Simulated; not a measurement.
Computed with an electronic-structure code on PBE0-D4/def2-TZVP structures; ΔE is electronic, products minus reactants. CBS: MP2 limit from def2 TZ/QZ plus the TZ coupled-cluster correction, frozen cores. DFT in def2-TZVPP. B3LYP here is the variant with VWN-RPA as its local correlation; programs differ in this. For Ga outer-core shells are correlated without core-valence functions, which leaves a few kJ/mol of doubt a bond. Scalar relativity is left out up to krypton. One conformer a species, not always the lowest.

`SB1N=CO1` + `[CH3][GaH][CH2]F` → `FCB1N=CO1` + `[CH3][GaH][SH]`  (redistribution)

```tsv
level	ΔE (kJ/mol)	difference from CCSD(T)/CBS
PBE-D4	-45.9	6.2
r2SCAN-D4	-51.3	0.8
PBE0-D4	-52.5	-0.4
B3LYP-D4	-51.8	0.3
ωB97X-V	-53.0	-0.9
ωB97M-V	-53.1	-1.0
B2PLYP	-52.7	-0.6
PBE	-46.5	5.6
r2SCAN	-51.4	0.7
PBE0	-52.9	-0.8
B3LYP	-53.0	-0.9
HF/def2-TZVPP	-71.3	-19.2
MP2/def2-TZVPP	-50.1	2.0
SCS-MP2/def2-TZVPP	-51.8	0.3
CCSD/def2-TZVPP	-54.3	-2.2
CCSD(T)/def2-TZVPP	-51.6	0.5
HF/def2-QZVPP	-71.2	-19.1
MP2/def2-QZVPP	-50.3	1.8
SCS-MP2/def2-QZVPP	-52.3	-0.2
HF/CBS(def2)	-71.2	-19.1
MP2/CBS(def2)	-50.6	1.5
CCSD/CBS(def2)	-54.8	-2.7
CCSD(T)/CBS	-52.1	0
```

Largest T1 diagnostic among the species: 0.016.

In def2-TZVPP, CCSD(T) changes the Hartree–Fock value by +19.8 kJ/mol (the triples alone add +2.7 kJ/mol) and MP2 changes it by +21.3 kJ/mol. From PBE to PBE0 (25 % exact exchange), in def2-TZVPP and without D4, ΔE moves by −6.5 kJ/mol.

CCSD(T)/CBS has its own doubt, a few kJ/mol and more with outer-core shells, so smaller differences from it don't rank the levels.

Wall times of runs on species here (7 to 10 atoms): PBE0-D4/def2-TZVPP single point (4 runs), 2 to 3.9 s each on 2 to 4 threads; r2SCAN-D4/def2-TZVPP single point (4 runs), 3.2 to 6 s each on 2 to 4 threads; MP2/def2-QZVPP single point (4 runs), 11 to 26 s each on 2 to 4 threads; PBE0-D4/def2-TZVP vibrational analysis (2 runs), 1.8 to 2 min each on 2 threads. They ran on Arm Neoverse V1 or Intel Xeon 6975P-C (where recorded). Some hosts were shared, so the times are rough. The program was a development build.
